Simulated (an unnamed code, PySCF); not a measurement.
Gas-phase reaction (SMILES): CCCl → [CH2]Cl + [CH3] (CH3); the C-C bond at the site shown breaks (other sites are not compared here).

Each molecule is optimised on its own at B3LYP-D3(BJ)/def2-TZVP (unnamed code). Cores are frozen in the correlated levels unless marked. UHF or UKS for open shells. Spin-orbit coupling is left out. No relativistic terms. CBS(X,Y): correlation extrapolated as X^-3; Hartree-Fock from the larger set. [CCSD(T)-MP2]/basis is that difference in the basis named. Thermal terms are rigid-rotor harmonic-oscillator values from B3LYP-D3(BJ) frequencies (PySCF) at 298.15 K and 1 atm. 1 Eh = 627.5095 kcal/mol. Electronic entropy comes from spin alone.

| species | E, RI-MP2/CBS(aug-cc-pV(T+d)Z,aug-cc-pV(Q+d)Z)+[CCSD(T)-MP2]/aug-cc-pV(T+d)Z (unnamed code) (Eh) | E, wB97X-V/def2-TZVPD (unnamed code) (Eh) | H - E (Eh) | G - E (Eh) |
|---|---|---|---|---|
| CCCl | -538.89318 | -539.37800 | 0.07139 | 0.04017 |
| [CH2]Cl | -498.95823 | -499.38849 | 0.02709 | -0.00096 |
| [CH3] (CH3) | -39.78163 | -39.83594 | 0.03371 | 0.01164 |

Question: Work out ΔE and ΔH, ΔG, ΔS and the equilibrium constant at 298.15 K at the first level, then ΔH at the second.

Answer: 
1. ΔE = [(-498.95823) + (-39.78163)] - [(-538.89318)] = 0.15332 Eh = 96.2 kcal/mol at RI-MP2/CBS(aug-cc-pV(T+d)Z,aug-cc-pV(Q+d)Z)+[CCSD(T)-MP2]/aug-cc-pV(T+d)Z.
2. The terms H - E add up to -0.01059 Eh, so ΔH = (0.15332 + (-0.01059))×627.5095 = 89.6 kcal/mol.
3. The terms G - E add up to -0.02949 Eh, so ΔG = 77.7 kcal/mol, and ΔS = (-0.01059 - (-0.02949))×627509.5/298.15 = 39.8 cal/(mol K).
4. log10 K = -ΔG/(RT ln 10) = -57.0, with RT ln 10 = 1.3642 kcal/mol.
5. With ΔH and ΔS taken as constant, ΔG changes sign near ΔH/ΔS = 2250 K, a rough figure that leaves out heat capacities.
6. At wB97X-V/def2-TZVPD the same steps give ΔE = 96.4 and ΔH = 89.7 kcal/mol, a shift of about +0.2 from the first level before rounding.
7. These values are not checked against measurement here, since the tables used lack a sound gas-phase enthalpy of formation for at least one species.
